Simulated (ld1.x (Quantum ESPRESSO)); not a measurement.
Building the ultrasoft potential for Ti (Z = 22) (BP86, fully relativistic).

ld1.x (Quantum ESPRESSO) 7.5 input, shortened:

```
&input
   title='Ti', zed=22., rel=2, dft='BP', iswitch=3,
   config='[Ar] 3d1 4s0 4p0', rel_dist='average'
 /
 &inputp
   pseudotype=3, tm=.true., lloc=-1, rcloc=1.45,
   nlcc=.true.
 /
6
3S  1  0   2.00   0.00  1.75  1.85  0.0
4S  2  0   0.00   0.00  1.75  1.85  0.0
3P  2  1   6.00   0.00  1.65  2.00  0.0
4P  3  1   0.00   0.00  1.65  2.00  0.0
3D  3  2   1.00   0.00  1.30  1.75  0.0
3D  3  2   0.00  -2.00  1.30  1.75  0.0
 &test
   configts(1)='3s2 3p6 3d1 4s0 4p0'
 /
```

Open shells are filled in proportion to 2j + 1 (rel_dist='average').

All-electron outer shells of the reference configuration (BP86, scalar-relativistic, ld1.x):

```tsv
shell	level (eV)	outermost node (bohr)	outermost maximum (bohr)
2p	-478.44	–	0.22
3s	-95.09	0.40	0.87
3p	-70.97	0.37	0.89
3d	-34.71	–	0.92
4s	-25.91	1.20	2.36
4p	-20.39	1.29	2.67
```

(1) Does the generator finish with these settings?

## Answers

(1) No. ld1.x (Quantum ESPRESSO) 7.5 stopped with "chargeps: negative rho": the pseudo-density turned negative during the self-consistent test, most likely because a state had been found with a wrong node count and its wave set to zero before. Before that it printed "Warning: n=1, l=0 expected 0 nodes, found 1".

The calculation behind this lasted 1.5 s of wall time on one thread (processor not recorded).
